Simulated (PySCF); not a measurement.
Two species compared at the same levels of theory.

First species: C6H7FO2.
Structure used (GFN2-xTB), in Å, numbered top down from 1:
```
atom  x, y, z in Å
O1     0.2994   -2.0979    0.6387
C2    -0.1083   -0.9785    0.4749
C3    -1.5519   -0.5817    0.6104
C4    -1.8974    0.5774   -0.2775
C5    -0.9765    1.2228   -0.9768
O6     0.3584    0.9888   -0.9281
C7     0.8242    0.1965    0.1533
C8     2.2429   -0.2699   -0.1658
F9     3.1665    0.5999    0.3508
H10   -2.1794   -1.4477    0.3832
H11   -1.7330   -0.3294    1.6628
H12   -2.9367    0.8440   -0.3629
H13   -1.2005    2.0148   -1.6755
H14    0.8591    0.8225    1.0631
H15    2.3948   -0.3036   -1.2480
H16    2.4307   -1.2491    0.2859
```

Second species: C5H12OSi.
Z-matrix (Å and degrees, GFN2-xTB geometry), rows numbered from 1:
```
C 
Si  1  1.8972
C   2  1.9096  1  108.95
O   3  1.4195  2  105.44  1   -63.87
C   4  1.3892  3  113.60  2   177.72
C   5  1.5036  4  119.63  3   -83.73
C   5  1.4932  4  117.61  3  -153.34
H   1  1.0872  2  111.71  3   -63.59
H   1  1.0864  2  110.71  3    56.47
H   1  1.0861  2  111.13  3   176.25
H   2  1.4714  1  110.66  3   118.24
H   2  1.4651  1  110.85  3  -119.07
H   3  1.0979  2  112.57  1    56.25
H   3  1.0986  2  112.11  1   176.62
H   5  1.0910  4  113.48  3    61.97
H   6  1.0795  5  117.41  7   107.12
H   6  1.0793  5  118.66  7  -108.57
H   7  1.0788  5  118.37  6   109.08
H   7  1.0783  5  116.80  6  -107.95
```

Levels: PBE0/def2-SVPD for dipole moment, HOMO energy, LUMO energy, HOMO–LUMO gap, static isotropic polarisability and electronic spatial extent ⟨r²⟩ about the centre of nuclear charge; TDDFT PBE0/def2-SVPD for lowest singlet excitation; TDA PBE0/def2-SVPD for lowest triplet excitation (Tamm–Dancoff); GFN2-xTB for rotational constant A and rotational constant C. Geometries: GFN2-xTB. Each species is one conformer at its optimised geometry, gas phase, non-relativistic unless stated; the electronic structure was computed with PySCF and density fitting.

The conformers computed, where there is a choice (atom-mapped SMILES and torsion angles):
- `[O:1]=[C:2]1[CH2:3][CH:4]=[CH:5][O:6][C@@H:7]1[CH2:8][F:9]`: O6–C7–C8–F9 93°
- `[CH3:1][SiH2:2][CH2:3][O:4][CH:5]1[CH2:6][CH2:7]1`: C1–Si2–C3–O4 -64°, Si2–C3–O4–C5 178°, C3–O4–C5–C6 -84°

Values for the first species:

- Dipole moment: 2.91 D
- HOMO energy: -6.95 eV
- LUMO energy: -1.27 eV
- HOMO–LUMO gap: 5.68 eV
- Lowest singlet excitation: 4.00 eV
- Lowest triplet excitation (Tamm–Dancoff): 3.48 eV
- Static isotropic polarisability: 74.1 au
- Electronic spatial extent ⟨r²⟩ about the centre of nuclear charge: 1175 bohr²
- Rotational constant A: 2.645 GHz
- Rotational constant C: 0.953 GHz

(1) Estimate the same properties for the second species, and the change in each.

Results:

(1) 
```json
{"property": "dipole moment", "first": "2.91 D", "second": "1.18 D", "second less first": "-1.73 D"}
{"property": "HOMO energy", "first": "-6.95 eV", "second": "-7.29 eV", "second less first": "-0.34 eV"}
{"property": "LUMO energy", "first": "-1.27 eV", "second": "0.72 eV", "second less first": "+1.99 eV"}
{"property": "HOMO–LUMO gap", "first": "5.68 eV", "second": "8.01 eV", "second less first": "+2.33 eV"}
{"property": "lowest singlet excitation", "first": "4.00 eV", "second": "6.91 eV", "second less first": "+2.91 eV"}
{"property": "lowest triplet excitation (Tamm–Dancoff)", "first": "3.48 eV", "second": "6.77 eV", "second less first": "+3.29 eV"}
{"property": "static isotropic polarisability", "first": "74.1 au", "second": "90.6 au", "second less first": "+16.5 au"}
{"property": "electronic spatial extent ⟨r²⟩ about the centre of nuclear charge", "first": "1175 bohr²", "second": "1362 bohr²", "second less first": "+187 bohr²"}
{"property": "rotational constant A", "first": "2.645 GHz", "second": "4.802 GHz", "second less first": "+2.157 GHz"}
{"property": "rotational constant C", "first": "0.953 GHz", "second": "0.906 GHz", "second less first": "-0.047 GHz"}
```

On the first: The principal polarisabilities are 57.4, 78.5 and 86.2 au; their mean is the isotropic value. The vertical singlet–triplet gap S1 − T1 is 0.52 eV (TDDFT singlet less Tamm–Dancoff triplet; S1: HOMO→LUMO, weight 0.73; T1: HOMO→LUMO, weight 0.54, beside HOMO−1→LUMO, weight 0.43).

On the second: The vertical singlet–triplet gap S1 − T1 is 0.14 eV (TDDFT singlet less Tamm–Dancoff triplet; S1: HOMO→LUMO, weight 0.66; T1: HOMO→LUMO, weight 0.54, beside HOMO→LUMO+1, weight 0.28). The principal polarisabilities are 80.8, 86.8 and 104.3 au; their mean is the isotropic value.

Timing: of two timed runs behind this (TDDFT PBE0/def2-SVPD; inputs of 16 to 19 atoms), the shorter took 93 s of wall time and the longer 1.7 min, on one thread of Arm Neoverse N1. The hosts were shared with other jobs.
